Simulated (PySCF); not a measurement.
Species: C6H11ClN (doublet state).
Structure used (GFN2-xTB), in Å, numbered top down from 1:
```
atom  x, y, z in Å
C1    -0.977    1.314   -0.473
N2    -1.407    0.083   -0.075
C3    -2.789   -0.077    0.320
C4    -0.593   -1.013   -0.129
Cl5   -1.434   -2.504   -0.562
C6     0.727   -1.099    0.107
C7     1.613   -0.020    0.647
C8     2.710    0.354   -0.351
H9    -1.608    2.160   -0.297
H10   -0.084    1.397   -1.053
H11   -3.165    0.874    0.693
H12   -2.870   -0.827    1.106
H13   -3.406   -0.390   -0.527
H14    1.209   -2.047   -0.077
H15    2.088   -0.394    1.559
H16    1.027    0.862    0.906
H17    3.297   -0.523   -0.613
H18    2.276    0.757   -1.264
H19    3.375    1.102    0.075
```

The hyperfine couplings belong to this conformer and change with its torsions.

Identity: `[CH2]N(C)/C(Cl)=C\CC` [radical].

Computed, not measured: PySCF, UKS B3LYP, pcH-1 on C Cl H N, non-relativistic, mean-field spin-orbit, GIAO. Isolated species at its GFN2-xTB geometry (one conformer only). Couplings are sensitive to structure, and on GFN2-xTB geometries they can be far from those on DFT ones. The frame is twisted about the N2–C4 bond at this geometry (dihedral C3–N2–C4–Cl5 = 31°); couplings at other torsion angles weren't computed. The SCF solution wasn't tested for stability.

Principal values of hyperfine tensors in MHz (contact, dipolar and spin–orbit terms together), for some of the nuclei:

```csv
atom,isotope,A1,A2,A3
C1,13C,0.51,1.65,194.84
H9,1H,-85.87,-52.44,-22.84
H13,1H,16.34,17.12,24.61
C4,13C,-29.40,-15.24,-10.95
C6,13C,1.81,3.39,44.71
C8,13C,12.60,12.92,15.31
H14,1H,-16.22,-9.12,-0.25
H15,1H,3.68,5.53,8.92
```

Q: Split each tensor into its isotropic and traceless parts, and turn a_iso into mT with g = 2.0027.

A: a_iso is a third of the trace, T = A − a_iso, and a(mT) = a(MHz)/(g × 13.996). The tensors hold a spin–orbit part: the run splits a_iso into a_FC + a_SO, and T includes its anisotropic share.

```tsv
atom	a_iso (MHz)	a_FC	a_SO	a_iso (mT)	T1	T2	T3
C1	65.66	65.74	-0.08	2.343	-65.16	-64.02	129.17
H9	-53.72	-53.73	0.01	-1.916	-32.15	1.27	30.88
H13	19.36	19.36	0.00	0.691	-3.02	-2.24	5.25
C4	-18.53	-18.50	-0.03	-0.661	-10.87	3.29	7.58
C6	16.64	16.66	-0.02	0.594	-14.83	-13.25	28.07
C8	13.61	13.61	0.00	0.485	-1.01	-0.69	1.70
H14	-8.53	-8.53	0.00	-0.304	-7.69	-0.59	8.28
H15	6.04	6.04	0.00	0.216	-2.36	-0.51	2.88
```

Q: What spin density at the nucleus of H9 lies behind its contact coupling (g_N = 5.58569)?

A: a_FC = (2μ0/3) gₑ μB g_N μN ρ(0)/(2S·h) = 800.24 MHz × g_N × ρ(0)/(2S), with ρ in bohr⁻³. With a_FC = -53.73 MHz and 2S = 1, ρ(0) = -0.01202 bohr⁻³. In magnitude that is 3.8 % of the 1/π = 0.318 of a free hydrogen atom.

Q: H10 (1H, g_N = 5.58569) isn't in the table. Its spin density at the nucleus is -0.01092 bohr⁻³. What is its contact coupling?

A: By the same relation, a_FC = -48.8 MHz. Its full tensor has the principal values -79.97, -48.14, -18.21 MHz.

Q: Name the largest traceless tensor T of the table and describe it.

A: C1: -65.2, -64.0, 129.2 MHz, axial, in the ratio −1:−1:+2, the form that spin in one p orbital centred on that nucleus gives.

Q: In a single crystal, with the field along each principal axis of the tensor of C1 in turn, what first-order splitting does this nucleus give (isotropic g, quadrupole terms neglected)?

A: 2 lines (I = 1/2), spaced by |A_i|/(g × 13.996): 0.02, 0.06, 6.95 mT along the axes of A1, A2 and A3.

Cost: the PySCF run behind this (19 atoms in its input) took 3 min of wall time on one thread of Arm Neoverse V1, with a peak memory of 1.1 GiB. The host was shared with other jobs, which can slow a run.
